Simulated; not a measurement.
`BN([SiH3])[SiH2]C` → `BN(C)[SiH3]` + `[SiH2]` at 600 K and 1 bar (silylene formation by 1,1-elimination).

Computed with an electronic-structure code on PBE0-D4/def2-TZVP structures; ΔE is electronic, products minus reactants. CBS: MP2 limit from def2 TZ/QZ plus the TZ coupled-cluster correction, frozen cores. This one scheme is used for every species. One conformer a species, not always the lowest.

```json
{"species": "`BN([SiH3])[SiH2]C`", "CCSD(T)/CBS energy (Eh)": "-701.80462", "H − E (kJ/mol)": "363.8", "S (J/(mol·K))": "507.0"}
{"species": "`BN(C)[SiH3]`", "CCSD(T)/CBS energy (Eh)": "-411.47782", "H − E (kJ/mol)": "300.3", "S (J/(mol·K))": "413.5"}
{"species": "`[SiH2]`", "CCSD(T)/CBS energy (Eh)": "-290.19011", "H − E (kJ/mol)": "52.1", "S (J/(mol·K))": "233.9"}
```

H − E and S are ideal-gas, rigid-rotor, harmonic terms from PBE0-D4/def2-TZVP, for one conformer and one mirror image of each species. 1 Eh = 2625.50 kJ/mol, R = 8.31446 J/(mol·K).

Task: By hand: ΔE, ΔH, ΔS and ΔG.

Result: ΔE = (-411.47782) + (-290.19011) − (-701.80462) = 0.13669 Eh = 358.9 kJ/mol. Δ(H − E) = 300.3 + 52.1 − 363.8 = -11.4, so ΔH = 347.5 kJ/mol. ΔS = 413.5 + 233.9 − 507.0 = 140.4 J/(mol·K). ΔG = 347.5 − 600 × (140.4)/1000 = 263.3 kJ/mol.

Task: By hand: the equilibrium constant, and the temperature at which ΔG would vanish if ΔH and ΔS stayed fixed.

Result: log₁₀ K = −ΔG/(RT ln 10) = -22.9. ΔG = 0 at ΔH/ΔS = 2475 K.

The number of gas molecules changes by +1, which sets the sign of ΔS. A doubt of 5 kJ/mol in ΔE shifts log₁₀ K by 0.4 here. Other conformers and mirror images would add mixing entropy, several J/(mol·K) or more a flexible species. Modes under 60 cm⁻¹, often nearly free rotors, make the harmonic entropy too high. These are equilibria of isolated gas molecules and say nothing of rates. Largest T1 diagnostic: 0.014 (customary marks: 0.02 for closed shells, 0.045 for open ones).

Wall-clock times of runs on species here (3 to 15 atoms): PBE0-D4/def2-TZVP relaxation (3 runs), 1.3 to 52 s each on 2 threads, plus one NVIDIA H100 GPU for one of the runs; PBE0-D4/def2-TZVP vibrational analysis (3 runs), 0.9 s to 3.8 min each on 2 threads, plus one NVIDIA H100 GPU for one of the runs. The processor was AMD EPYC 7R13 (where recorded). Some hosts and some GPUs were shared, and the program was a development build.
